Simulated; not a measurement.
**Worked example: C3H10AlN + C4H10S → C3H9AlS + C4H11N**

Species: C3H10AlN `C[CH](C)[AlH][NH2]`, singlet; C4H10S (isobutyl mercaptan) `CC(C)CS`, singlet; C3H9AlS `C[CH](C)[AlH][SH]`, singlet; C4H11N (isobutylamine) `CC(C)CN`, singlet. The partners trade NH2 for SH: Al–NH2 and C–SH bonds give way to Al–SH and C–NH2.

Shapes, held fixed at every level: PBE0-D4/def2-TZVP. Flexible molecules stand in one conformer, not always the lowest. Programs: an electronic-structure code. Electronic energies: no zero-point or thermal term.

At CCSD(T)/CBS estimate; 1 Eh = 2625.50 kJ/mol:

| species | energy (Eh) |
| --- | --- |
| C3H10AlN | -416.934495 |
| C4H10S | -556.014459 |
| C3H9AlS | -759.408972 |
| C4H11N | -213.540719 |

**Question.** Work out ΔE of the reaction at this level.

**Answer.** 
1. Products less reactants: (-759.408972) + (-213.540719) − [(-416.934495) + (-556.014459)] = -0.000737 Eh = -1.9 kJ/mol.

Other levels give -10.0 (PBE0-D4/def2-TZVPP) to 0.0 kJ/mol (MP2/def2-TZVPP). No measured value is set beside it here. The CBS estimate extrapolates MP2 from def2-TZVPP and def2-QZVPP and adds CCSD(T) − MP2 in the triple-zeta set, cores frozen. That is about zero within the method's error.

Time and hardware: 19 of the runs behind this (inputs of 14 to 16 atoms) needed 3.4 s to 16 min of wall time each (median 11 s), on 2 to 4 threads of AMD EPYC 7R13 or Arm Neoverse V1 (where recorded), plus one NVIDIA H100 GPU for 5 of the runs. Some hosts and some GPUs were shared with other jobs. The program was a development build.
